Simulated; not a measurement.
Task: Name a neutral molecule of C, O, Si and H with HOMO–LUMO gap (ωB97M-V/def2-TZVPP) between 12.15 and 12.45 eV and LUMO energy (ωB97M-V/def2-TZVPP) between 1.50 and 1.80 eV (PBE0-D4/def2-TZVP geometry).

Result: `O=CO[SiH2]CO` (12.41 eV, 1.77 eV); `O=C1OC1[SiH3]` (12.15 eV, 1.61 eV); `OC[SiH2]O[SiH3]` (12.22 eV, 1.74 eV). Other molecules can fit too; these were computed, each in one conformer that needn't be the lowest.

Wall time of a run on species here: PBE0-D4/def2-TZVP vibrational analysis, 3 min. It ran on 2 threads of Arm Neoverse V1. Shared host; development build.
